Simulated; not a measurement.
input.yaml

```yaml
crystal:
  periodic: [false, false, false]
  atoms:
    - { symbol: Zr, position_ang: [0.0, 0.0, 0.0] }
    - { symbol: Cl, position_ang: [0.0, 0.0, 2.87] }
    - { symbol: F, position_ang: [1.8671, 0.0, -0.6593] }
    - { symbol: Cl, position_ang: [-1.1869, 2.0563, -0.8392] }
    - { symbol: O, position_ang: [-0.975, -1.6891, -0.6893] }
    - { symbol: H, position_ang: [-1.4296, -2.1548, 0.0831] }
    - { symbol: P, position_ang: [1.0759, 2.5021, 0.905] }
    - { symbol: H, position_ang: [2.188, 2.2604, 1.7542] }
    - { symbol: H, position_ang: [1.4935, 3.2708, -0.2136] }
    - { symbol: H, position_ang: [0.6304, 1.4661, 2.2734] }
basis:
  gaussian: { orbitals: def2-SVP }
hamiltonian:
  xc: pbe
  dispersion: d4
relax:
  f_tol: 0.15
  max_steps: 25
  restrain:
    - { distance: [0, 6], at: 3.77, k: 30.0 }
    - { distance: [9, 1], at: 2.57, k: 30.0 }
    - { distance: [0, 1], at: 2.52, k: 30.0 }
    - { distance: [9, 6], at: 1.42, k: 30.0 }
```

Run as:

```bash
$ dft run input.yaml --threads 4 --pin off --max-ram 5120MiB --backend cpu --events-out ev --progress --plain --runs-dir out
```

Hardware: 4 threads of Intel(R) Xeon(R) 6975P-C (Granite Rapids) (shared host).

Question: Roughly how long does this run take, and how much memory?

Answer: 17 s, with a peak of 0.22 GiB, for 11 ionic steps.
